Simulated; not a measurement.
Species: cyclopentadiene, C5H6, net charge 0, singlet state. SMILES: C1=CCC=C1
Coordinates optimised at B3LYP-D3(BJ)/def2-TZVP:
```xyz
11

C     -0.9587     0.7443    -0.1965
C      0.3189     1.1575    -0.1459
C      1.2075    -0.0245     0.1102
C      0.2403    -1.1689     0.1970
C     -1.0077    -0.7043     0.0170
H     -1.8248     1.3680    -0.3667
H      0.6778     2.1685    -0.2663
H      1.7887     0.0918     1.0330
H      1.9409    -0.1676    -0.6925
H      0.5305    -2.1930     0.3766
H     -1.9147    -1.2920     0.0253
```

Wanted: vertical triplet-singlet gap (E(triplet) - E(singlet); each state is the SCF solution reached for its spin; for the triplet the Hartree-Fock reference is unstable and T1 is 0.017; for the singlet the Hartree-Fock reference is unstable and T1 is 0.011), in kcal/mol. Cores are frozen in the correlated levels unless marked. Open shells are spin-unrestricted. No spin-orbit coupling. Non-relativistic. 

```tsv
level	program	vertical triplet-singlet gap (kcal/mol)
PBE/def2-TZVPD	unnamed code	73.9
PBE0/def2-TZVPD	unnamed code	72.7
BHLYP/def2-TZVPD	unnamed code	72.2
CAM-B3LYP/def2-TZVPD	unnamed code	75.0
wB97M-V/def2-TZVPD	unnamed code	79.3
B2PLYP/def2-TZVPD	unnamed code	76.4
RI-MP2/aug-cc-pVTZ	unnamed code	93.5
CCSD/aug-cc-pVDZ	unnamed code	77.3
CCSD(T)/aug-cc-pVDZ	unnamed code	78.3
```
